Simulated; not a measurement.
PBE against CCSD(T) for KF. Each level is taken at its own relaxed geometries (where no basis is named, def2-TZVP; correlated levels with the program's default frozen cores; DFT functionals carry a dispersion term only where D3 is named).

The structure compared is the lowest at CCSD(T) among those that both levels reach and that pass the checks made (modes over 15 cm⁻¹, clear bonding, no singlet with degenerate open orbitals and, where defined, T1 under 0.022 for singlets or 0.03 for open shells and <S²> within 0.1 of the pure value). Its geometry at PBE:

```xyz
2

K     -0.5871    -0.4902    -0.7900
F      0.5871     0.4902     0.7900
```
Charge 0, spin multiplicity 1.

```tsv
quantity	PBE	r2SCAN	r2SCANh	B3LYP (VWN5)	MP2/6-31G*	MP2	CCSD(T)
mean F–K bond of the singlet (Å)	2.199	2.194	2.191	2.203	2.128	2.219	___
highest mode of the singlet (cm⁻¹)	415	425	428	422	486	420	___
```

Estimate the withheld CCSD(T) values from the levels shown.


- mean F–K bond of the singlet (Å), CCSD(T): 2.219
- highest mode of the singlet (cm⁻¹), CCSD(T): 421

PBE − CCSD(T): mean F–K bond of the singlet (Å) -0.020; highest mode of the singlet (cm⁻¹) -6.

Singlets are restricted at MP2/6-31G*, MP2, CCSD(T). Singlets are unrestricted at PBE, r2SCAN, r2SCANh, B3LYP (VWN5). CCSD(T) started from a stationary point reached with r2SCANh/def2-TZVP; MP2 started from a stationary point reached with r2SCANh/def2-TZVP. Multiplicity 3 is left out (a mode under 15 cm⁻¹ at CCSD(T)). Multiplicity 5 is left out (unconverged or unlike at the two levels, or too high above the lowest end found). 

CCSD(T) is a level with limits of its own, so these are differences from it and not errors. Atoms up to krypton are treated without relativity. Differences are taken before rounding.
MP2/6-31G*, MP2, CCSD(T): Frozen core orbitals: 6, fewer than the noble-gas cores hold.
Bonds are judged by distance (1.2 times the sum of covalent radii, 1.32 for bridging hydrogen, 1.5 where pieces are held stiffly; atoms across a flat four-ring of two O, N, S or halogen bridges, and doubly bridged s-block atoms, are not joined).
